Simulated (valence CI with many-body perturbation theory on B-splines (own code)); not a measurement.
E1 line list for Lv¹¹⁰⁺

Computed by configuration interaction combined with many-body perturbation theory (CI+MBPT): four valence electrons over a frozen Dirac-Fock core [He], a basis of 11 s, 11 p, 9 d, 7 f, 5 g, 2 h, 1 i functions for each j, with the one-electron correlation potential Σ1, the two-electron term Σ2, the three-electron term Σ3, Breit, model QED; selected CI, second order for the rest (own B-spline code, finite nucleus).

The last digits are not significant, and no measured levels were compared; by estimate large intervals hold to a few tenths of a per cent, small ones and those within an open d or f shell to about a per cent. Among the levels kept, up to 300 cm⁻¹ of a level comes from second order outside the variational space, and about a tenth of that is noise between levels of different J, which matters for small intervals. The start configuration was taken from a lighter ion of the sequence.

Lines 151 to 200 of 237 in falling wavelength, among levels below 46069 eV, chosen from the strongest by gf and those to the six lowest levels. Wavelengths and rates use the calculated energies. Electric multipoles are in the length gauge, E1 and E2 with the static RPA response of the core. Weak lines are less certain than strong ones. Lines between different terms over intervals too small for the method are left out, as are lines whose strength nearly cancels. The highest levels of a list are the least certain.

Levels are named by their leading jj configuration (3d3/2^4 stands for four electrons in 3d with j = 3/2), which in mixed levels can hold well under half, so a name can repeat and another be missing. Letters in brackets count levels of one name in rising energy.

| λ vac (Å) | Upper | Lower | A (s⁻¹) | log gf | Branch % |
| --- | --- | --- | --- | --- | --- |
| 0.8610 | (2p1/2 2p3/2^3) J=1 | (2s 2p1/2 2p3/2^2) J=1 [b] | 2.11e+15 | -0.15 | 47.4 |
| 0.8609 | (2p1/2 2p3/2^3) J=1 | (2s 2p1/2 2p3/2^2) J=1 [a] | 5.64e+14 | -0.73 | 12.6 |
| 0.8606 | (2p1/2 2p3/2^3) J=2 | (2s 2p1/2 2p3/2^2) J=1 [b] | 4.61e+13 | -1.59 | 1.0 |
| 0.8605 | (2p1/2 2p3/2^3) J=1 | (2s 2p1/2 2p3/2^2) J=2 [b] | 4.18e+14 | -0.86 | 9.4 |
| 0.8605 | (2p1/2 2p3/2^3) J=2 | (2s 2p1/2 2p3/2^2) J=1 [a] | 9.51e+14 | -0.28 | 21.5 |
| 0.8602 | (2p1/2 2p3/2^3) J=2 | (2s 2p1/2 2p3/2^2) J=2 [b] | 2.67e+15 | 0.17 | 60.5 |
| 0.8593 | (2s 2p1/2^2 2p3/2) J=1 | (2s^2 2p1/2^2) J=0 | 1.97e+15 | -0.18 | 100.0 |
| 0.8588 | (2p1/2 2p3/2^3) J=1 | (2s 2p1/2 2p3/2^2) J=0 | 4.83e+14 | -0.80 | 10.8 |
| 0.8581 | (2s 2p3/2^3) J=1 | (2s^2 2p3/2^2) J=0 | 9.54e+14 | -0.50 | 26.9 |
| 0.8575 | (2s 2p1/2 2p3/2^2) J=0 | (2s^2 2p1/2 2p3/2) J=1 | 1.50e+15 | -0.78 | 99.3 |
| 0.8564 | (2p1/2^2 2p3/2^2) J=0 | (2s 2p1/2^2 2p3/2) J=1 | 2.98e+15 | -0.48 | 100.0 |
| 0.8561 | (2s 2p1/2 2p3/2^2) J=2 [b] | (2s^2 2p1/2 2p3/2) J=2 | 2.71e+15 | 0.17 | 91.6 |
| 0.8558 | (2s 2p1/2 2p3/2^2) J=1 [a] | (2s^2 2p1/2 2p3/2) J=2 | 8.97e+13 | -1.53 | 4.0 |
| 0.8558 | (2s 2p1/2 2p3/2^2) J=2 [b] | (2s^2 2p1/2 2p3/2) J=1 | 2.43e+14 | -0.88 | 8.2 |
| 0.8557 | (2s 2p1/2 2p3/2^2) J=1 [b] | (2s^2 2p1/2 2p3/2) J=2 | 1.70e+15 | -0.25 | 73.8 |
| 0.8555 | (2s 2p1/2 2p3/2^2) J=1 [a] | (2s^2 2p1/2 2p3/2) J=1 | 2.15e+15 | -0.15 | 95.3 |
| 0.8554 | (2s 2p1/2 2p3/2^2) J=1 [b] | (2s^2 2p1/2 2p3/2) J=1 | 5.87e+14 | -0.71 | 25.6 |
| 0.8536 | (2p1/2^2 2p3/2^2) J=2 | (2s 2p1/2^2 2p3/2) J=2 | 1.47e+15 | -0.09 | 51.0 |
| 0.8505 | (2s 2p3/2^3) J=1 | (2s^2 2p3/2^2) J=2 | 2.52e+15 | -0.09 | 71.0 |
| 0.8479 | (2p1/2 2p3/2^3) J=2 | (2s 2p1/2 2p3/2^2) J=3 | 7.24e+14 | -0.41 | 16.4 |
| 0.8465 | (2p1/2 2p3/2^3) J=1 | (2s 2p1/2 2p3/2^2) J=2 [a] | 8.56e+14 | -0.56 | 19.2 |
| 0.8462 | (2p1/2 2p3/2^3) J=2 | (2s 2p1/2 2p3/2^2) J=2 [a] | 1.20e+13 | -2.19 | 0.3 |
| 0.7016 | (2s^2 2p1/2 4s) J=1 | (2s^2 2p3/2^2) J=2 | 1.53e+10 | -5.47 | 0.0 |
| 0.6820 | (2s 2p1/2^2 4p1/2) J=1 | (2s^2 2p3/2^2) J=2 | 4.51e+08 | -7.03 | 0.0 |
| 0.6272 | (2s^2 2p1/2 3p1/2) J=1 | (2s 2p1/2^2 2p3/2) J=1 | 7.78e+11 | -3.86 | 1.8 |
| 0.6228 | (2s^2 2p1/2 3p1/2) J=0 | (2s 2p1/2^2 2p3/2) J=1 | 9.96e+13 | -2.24 | 71.6 |
| 0.6216 | (2s^2 2p1/2 3p1/2) J=1 | (2s 2p1/2^2 2p3/2) J=2 | 1.91e+12 | -3.48 | 4.4 |
| 0.6165 | (2s 2p1/2^2 3s) J=1 | (2s 2p1/2^2 2p3/2) J=1 | 4.45e+14 | -1.12 | 16.3 |
| 0.6133 | (2s 2p1/2^2 3s) J=0 | (2s 2p1/2^2 2p3/2) J=1 | 2.54e+15 | -0.84 | 99.9 |
| 0.6111 | (2s 2p1/2^2 3s) J=1 | (2s 2p1/2^2 2p3/2) J=2 | 2.28e+15 | -0.42 | 83.6 |
| 0.6105 | (2s^2 2p1/2 3s) J=1 | (2s^2 2p1/2 2p3/2) J=2 | 2.26e+15 | -0.42 | 73.6 |
| 0.6103 | (2s^2 2p1/2 3s) J=0 | (2s^2 2p1/2 2p3/2) J=1 | 2.71e+15 | -0.82 | 100.0 |
| 0.6103 | (2s^2 2p1/2 3s) J=1 | (2s^2 2p1/2 2p3/2) J=1 | 4.50e+14 | -1.12 | 14.7 |
| 0.5928 | (2s 2p1/2^2 3p1/2) J=1 | (2s^2 2p1/2 2p3/2) J=2 | 2.29e+12 | -3.44 | 0.0 |
| 0.5926 | (2s 2p1/2^2 3p1/2) J=1 | (2s^2 2p1/2 2p3/2) J=1 | 6.17e+11 | -4.01 | 0.0 |
| 0.5922 | (2s 2p1/2^2 3p1/2) J=0 | (2s^2 2p1/2 2p3/2) J=1 | 1.62e+13 | -3.07 | 28.8 |
| 0.5190 | (2s^2 2p1/2 3p3/2) J=2 | (2s 2p1/2^2 2p3/2) J=1 | 9.27e+11 | -3.73 | 0.3 |
| 0.5189 | (2s^2 2p1/2 3p3/2) J=1 | (2s 2p1/2^2 2p3/2) J=1 | 1.71e+11 | -4.68 | 0.1 |
| 0.5152 | (2s^2 2p1/2 3p3/2) J=2 | (2s 2p1/2^2 2p3/2) J=2 | 9.39e+10 | -4.73 | 0.0 |
| 0.5151 | (2s^2 2p1/2 3p3/2) J=1 | (2s 2p1/2^2 2p3/2) J=2 | 2.22e+10 | -5.58 | 0.0 |
| 0.5067 | (2s 2p1/2^2 3d3/2) J=2 | (2s 2p1/2^2 2p3/2) J=1 | 1.35e+14 | -1.59 | 6.6 |
| 0.5067 | (2s 2p1/2^2 3d3/2) J=1 | (2s 2p1/2^2 2p3/2) J=1 | 1.32e+15 | -0.82 | 74.6 |
| 0.5031 | (2s 2p1/2^2 3d3/2) J=2 | (2s 2p1/2^2 2p3/2) J=2 | 1.53e+15 | -0.54 | 74.3 |
| 0.5030 | (2s 2p1/2^2 3d3/2) J=1 | (2s 2p1/2^2 2p3/2) J=2 | 2.74e+14 | -1.51 | 15.5 |
| 0.5027 | (2s^2 2p1/2 3d3/2) J=2 | (2s^2 2p1/2 2p3/2) J=2 | 1.49e+15 | -0.55 | 81.3 |
| 0.5026 | (2s^2 2p1/2 3d3/2) J=2 | (2s^2 2p1/2 2p3/2) J=1 | 1.67e+14 | -1.50 | 9.1 |
| 0.5022 | (2s^2 2p1/2 3d3/2) J=1 | (2s^2 2p1/2 2p3/2) J=2 | 2.70e+14 | -1.51 | 1.6 |
| 0.5021 | (2s^2 2p1/2 3d3/2) J=1 | (2s^2 2p1/2 2p3/2) J=1 | 1.38e+15 | -0.81 | 8.3 |
| 0.4957 | (2s 2p1/2^2 3p3/2) J=2 | (2s^2 2p1/2 2p3/2) J=2 | 7.38e+11 | -3.87 | 0.3 |
| 0.4956 | (2s 2p1/2^2 3p3/2) J=2 | (2s^2 2p1/2 2p3/2) J=1 | 1.09e+13 | -2.70 | 3.9 |

**Question.** How does gf follow from A for the line at 0.8557 Å?

**Answer.** gf = 1.4992 × (2J+1)_upper × A / σ², with σ = 116861937 cm⁻¹ and 2J+1 = 3: gf = 0.558.

The run behind this took 2.5 min of wall time on one thread of Arm Neoverse V2. The host was shared with other jobs.
